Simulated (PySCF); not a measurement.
Identify the unknown among the candidates.

All candidates are C5H3F2N.

* UV, first state: lowest singlet excitation: 5.45 eV (227 nm, f = 0.072) [TDDFT CAM-B3LYP/def2-SVPD]
* UV, strongest line: among the 8 lowest singlet transitions: S6 at 7.46 eV (166 nm, f = 0.453) [TDDFT CAM-B3LYP/def2-SVPD]
* Dipole: 3.68 D [CAM-B3LYP/def2-SVPD]
* Rotational structure: rotational constants A, B, C: 3.267, 2.347, 1.366 GHz [GFN2-xTB]
* Polarisability: 62.4 au [CAM-B3LYP/def2-SVPD]
* Triplet: lowest triplet excitation (Tamm–Dancoff): 4.22 eV [TDA CAM-B3LYP/def2-SVPD]

The electronic properties come from PySCF, for the isolated species, density fitting. Levels stand in brackets. Isolated species at its GFN2-xTB geometry, gas phase.

**Question.** Which candidate is it?
A. `C=C(F)/C(F)=C\C#N`
B. `Fc1cccnc1F`
C. `N#C[C@@]1(F)C/C1=C/F`
D. `Fc1cncc(F)c1`

**Answer.** B. It is `Fc1cccnc1F`. Numbering: `[F:1][c:2]1[cH:3][cH:4][cH:5][n:6][c:7]1[F:8]`. Its formula, C5H3F2N, gives 4 degrees of unsaturation: 1 ring and 3 π bonds in the structure found (Kekulé form). The optimised geometry has point group Cs and is an asymmetric top.

The others, at the same levels:
- `C=C(F)/C(F)=C\C#N` fails: its computed lowest singlet excitation is 5.22 eV (238 nm, f = 0.667) (against 5.45 eV), lowest triplet excitation (Tamm–Dancoff) is 2.86 eV (against 4.22 eV) and static isotropic polarisability is 71.6 au (against 62.4 au).
- `N#C[C@@]1(F)C/C1=C/F` fails: its computed lowest singlet excitation is 6.28 eV (197 nm, f = 0.000) (against 5.45 eV), strongest line among the 8 lowest singlet transitions is S2 at 6.76 eV (183 nm, f = 0.301) (against S6 at 7.46 eV) and rotational constant A is 2.887 GHz (against 3.267 GHz).
- `Fc1cncc(F)c1` fails: its computed lowest singlet excitation is 5.13 eV (241 nm, f = 0.004) (against 5.45 eV), rotational constant A is 3.882 GHz (against 3.267 GHz) and smallest rotational constant is 1.223 GHz (against 1.366 GHz).

Each candidate is one conformer, not necessarily the lowest. The conformers computed, where there is a choice (atom-mapped SMILES and torsion angles):
- `[CH2:1]=[C:2]([F:3])/[C:4]([F:5])=[CH:6]\[C:7]#[N:8]`: C1–C2–C4–F5 0°

Time and hardware: 4 timed runs behind this (TDDFT CAM-B3LYP/def2-SVPD; inputs of 11 atoms) took 25 to 36 s of wall time each, on one thread of Arm Neoverse V2 (where recorded). Some hosts were shared with other jobs.
